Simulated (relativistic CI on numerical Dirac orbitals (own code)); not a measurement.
## Rf CII: sensitivity of the levels to the model

Base calculation: Dirac-Coulomb-Breit CI, orbitals from a KLI potential per configuration, a model potential for QED, unscaled Slater integrals.

Configurations in the expansion (outside the closed core 1s2): 2s, 2p, 3s, 3p, 3d, 4s, 4p, 4d, 4f, 5s, 5p, 5d, 5f, 5g, 6s, 6p, 6d. Levels of other configurations are missing.

Variants: (1) P86 correlation estimate; (2) QED terms removed. Shifts of the energy above 2s ²S1/2, in eV, for the lowest level and the first level of each name with at least 55 % of one term (blank where a level changes its place among those of its configuration and J or its character, or is not in the variant):

```
    Level     Base  Δ(1)   Δ(2)
 2s ²S1/2      0.0   0.0    0.0
2p ²P°1/2    332.3  -0.2  +58.0
2p ²P°3/2   8125.8  -0.2  +62.3
 3s ²S1/2  25914.9  +1.0  +57.7
3p ²P°1/2  25995.2  +1.1  +75.1
3p ²P°3/2  28327.4  +1.1  +75.4
 3d ²D3/2  28334.9  +1.3  +80.5
 3d ²D5/2  28871.5  +1.3  +79.6
 4s ²S1/2  34586.3  +1.6  +71.4
4p ²P°1/2  34617.0  +1.7  +78.5
4p ²P°3/2  35584.5  +1.7  +78.5
 4d ²D3/2  35588.1  +1.7  +80.6
4f ²F°5/2  35816.7  +1.7  +80.9
 4d ²D5/2  35817.1  +1.7  +80.2
```

At this charge energies of transitions that change n are usually good to better than 1 %, and those within a shell (Δn = 0) to a few per cent.

Ionisation energy from the two ground configurations alone: base 44848.3 eV; QED terms removed 44929.4 eV.

Time and hardware: 3 timed runs behind this took 0.31 to 1.1 s of wall time each, on one thread (processor not recorded).
